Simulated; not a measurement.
Th24+, 66 electrons, occupied as [Kr] 4d10 4f14 5s2 5p4.

Calculated with a radial shooting solver on a logarithmic mesh with Libxc functionals: scalar-relativistic Kohn-Sham, LB94 model potential, spin-polarised, spherical densities, finite nucleus; open shells are filled with parallel spins first (spin-orbit coupling, left out, can overturn this in heavy ions); Fermi nuclear charge, rms radius 5.7848 fm.

Energy parts (eV):
kinetic: 833092.09
electron-nucleus: -1761234.54
Hartree: 226680.40
(The LB94 potential has no energy functional, so no total or exchange-correlation energy is given.)

Orbitals (lengths in bohr, moments of r in powers of bohr):
orbital  occ.  eigenvalue (eV)      <r^2>  <1/r>
1s up       1        -110860.9  0.0002778  118.0
1s down     1        -110860.9  0.0002778  118.0
2s up       1        -21074.36   0.004158  27.82
2s down     1        -21073.98   0.004158  27.82
2p up       3        -17753.36   0.003674  23.53
2p down     3        -17752.84   0.003674  23.53
3s up       1        -5729.999    0.02660  10.28
3s down     1        -5729.584    0.02660  10.28
3p up       3        -4801.903    0.02824  9.068
3p down     3        -4801.503    0.02825  9.068
3d up       5        -3967.444    0.02345  8.442
3d down     5        -3967.117    0.02345  8.442
4s up       1        -1868.329     0.1231  4.486
4s down     1        -1867.901     0.1232  4.484
4p up       3        -1563.973     0.1422  3.976
4p down     3        -1563.747     0.1424  3.973
4d up       5        -1247.488     0.1540  3.609
4d down     5        -1247.441     0.1542  3.606
4f up       7        -909.2271     0.1510  3.290
4f down     7        -909.1997     0.1512  3.288
5s up       1        -822.6412     0.4772  2.155
5s down     1        -822.5101     0.4748  2.163
5p up       3        -716.9718     0.5673  1.928
5p down     1        -716.1498     0.5642  1.938

The highest occupied level is 5p down at -716.15 eV. The density falls to 0.001 e/bohr^3 at r = 1.57 bohr.

The run behind this took 0.26 s of wall time on one thread (processor not recorded).
